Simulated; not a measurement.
Frontier orbitals of C$_{12}$H$_{10}$Cl$_{2}$Si, SMILES `Cl[Si](Cl)(c1ccccc1)c1ccccc1`.

Charge 0, multiplicity 1. Geometry: relaxed with PBE0-D4/def2-TZVP. It is one conformer, not always the lowest. Basis def2-TZVPP.

Orbital energies of one run (eV). Highest occupied ones, from the top: -8.74, -8.75, -8.88, -8.90, -9.88, -10.35, -10.66, -10.74, -11.32, -11.38, -11.42, -11.56, -12.21, -12.35. Empty: 0.05, 0.10, 0.46, 0.80, 2.03, 2.37.

Which functional gave them?
A. CAM-B3LYP
B. ωB97M-V
C. BHLYP
D. PBE0

A. HOMO energies: CAM-B3LYP -8.74, BHLYP -8.30, ωB97M-V -9.62, PBE0 -7.54 eV.

Wall-clock time of a run on this molecule: PBE0-D4/def2-TZVP relaxation, 25 s. It ran on one NVIDIA H100 GPU, with 11 threads of AMD EPYC 7R13. Shared host; development build.
